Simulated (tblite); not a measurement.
Parent: `[NH2:1][SiH2:2][CH2:3][SiH2:4][SiH3:5]` with H–N1–Si2–C3 47° and -176°, N1–Si2–C3–Si4 174°, Si2–C3–Si4–Si5 -63°, CH11NSi3.

The geometries are computed with GFN2-xTB (gas phase). One conformer each, not checked by frequencies here.

```json
{"coordinate of the parent": "N1–Si2", "value": "1.725 Å"}
{"coordinate of the parent": "Si2–C3", "value": "1.896 Å"}
{"coordinate of the parent": "C3–Si4", "value": "1.900 Å"}
{"coordinate of the parent": "Si4–Si5", "value": "2.305 Å"}
{"coordinate of the parent": "N1–Si2–C3", "value": "106.1°"}
{"coordinate of the parent": "Si2–C3–Si4", "value": "115.0°"}
{"coordinate of the parent": "C3–Si4–Si5", "value": "112.0°"}
```

Question: How does the shared frame change in `[CH3:1][O:2][CH2:3][Si@@H:4]([NH2:5])[CH2:6][SiH2:7][SiH3:8]` with C1–O2–C3–Si4 -179°, O2–C3–Si4–N5 -54°, C3–Si4–N5–H -64° and 69°, C3–Si4–C6–Si7 67°, Si4–C6–Si7–Si8 176°, C3H15NOSi3? Atoms pair as N1 = N5, Si2 = Si4, C3 = C6, Si4 = Si7, Si5 = Si8 (parent first).

Answer: 
| parent | relative | value in the relative | change |
| --- | --- | --- | --- |
| N1–Si2 | N5–Si4 | 1.728 Å | +0.003 |
| Si2–C3 | Si4–C6 | 1.897 Å | +0.001 |
| C3–Si4 | C6–Si7 | 1.902 Å | +0.002 |
| Si4–Si5 | Si7–Si8 | 2.311 Å | +0.006 |
| N1–Si2–C3 | N5–Si4–C6 | 107.0° | +0.9 |
| Si2–C3–Si4 | Si4–C6–Si7 | 116.3° | +1.3 |
| C3–Si4–Si5 | C6–Si7–Si8 | 110.1° | -1.9 |

Of the parent's bonds, Si4–Si5 changes most (+0.006 Å). Bonds of the relative outside the shared frame: C1–O2 1.400, O2–C3 1.417, C3–Si4 1.916 Å. Point group C1 → C1.

Question: How does the shared frame change in `[CH2:1]=[CH:2][Si@H:3]([NH2:4])[CH2:5][SiH2:6][SiH3:7]` with C1–C2–Si3–N4 -162°, C2–Si3–N4–H -168° and 54°, C2–Si3–C5–Si6 177°, Si3–C5–Si6–Si7 61°, C3H13NSi3? Atoms pair as N1 = N4, Si2 = Si3, C3 = C5, Si4 = Si6, Si5 = Si7 (parent first).

Answer: 
| parent | relative | value in the relative | change |
| --- | --- | --- | --- |
| N1–Si2 | N4–Si3 | 1.726 Å | +0.001 |
| Si2–C3 | Si3–C5 | 1.901 Å | +0.005 |
| C3–Si4 | C5–Si6 | 1.901 Å | +0.001 |
| Si4–Si5 | Si6–Si7 | 2.307 Å | +0.002 |
| N1–Si2–C3 | N4–Si3–C5 | 106.4° | +0.3 |
| Si2–C3–Si4 | Si3–C5–Si6 | 115.6° | +0.6 |
| C3–Si4–Si5 | C5–Si6–Si7 | 112.5° | +0.5 |

Of the parent's bonds, Si2–C3 changes most (+0.005 Å). Bonds of the relative outside the shared frame: C1=C2 1.323, C2–Si3 1.885 Å. Point group C1 → C1.

Cost: 3 timed runs behind this (GFN2-xTB geometry optimisation; inputs of 16 to 23 atoms) took 3.5 to 6.8 s of wall time each, on one thread of Intel Xeon at 2.5 GHz. The hosts were shared with other jobs.
